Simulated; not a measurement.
Reaction (ligand exchange at the Si–Cl bond): `CO[Si]Cl` + NH₃ → `CO[Si]N` + HCl

Isolated molecules relaxed with PBE0-D4/def2-TZVP; ΔE leaves out vibrations. CCSD(T)/CBS adds triple-zeta CCSD(T) − MP2 to the extrapolated MP2 energy (def2 sets, frozen cores). This one scheme is used for every species. Functionals use def2-TZVPP. One conformer a species, not always the lowest.

```tsv
species	BHLYP-D4 energy (Eh)
`CO[Si]Cl`	-864.90349
NH₃	-56.54789
`CO[Si]N`	-460.61808
HCl	-460.81729
```

Problem. Work out ΔE.

Solution. ΔE = (-460.61808) + (-460.81729) − (-864.90349) − (-56.54789) = 0.01601 Eh = +10.0 kcal/mol. CCSD(T)/CBS gives +9.6 kcal/mol.

Largest T1 diagnostic among the species: 0.014.

Leaving LDA and LC-ωPBE aside and taking each functional with its dispersion term where it has one, the values, not all of them listed here, spread over 2.2 kcal/mol, from CAM-B3LYP-D4 to BLYP-D4. LDA lies −2.0 kcal/mol from PBE without D4. From BLYP to BHLYP (50 % exact exchange), in def2-TZVPP and without D4, ΔE moves by −1.4 kcal/mol.

Wall times of runs on species here (2 to 9 atoms): BLYP-D4/def2-TZVPP single point (4 runs), 0.2 to 1.9 s each; PBE0-D4/def2-TZVP vibrational analysis (4 runs), 1.5 to 85 s each. They ran on 2 to 4 threads of AMD EPYC 7R13 or Arm Neoverse V2 (where recorded). Some hosts were shared with other jobs. The program was a development build.
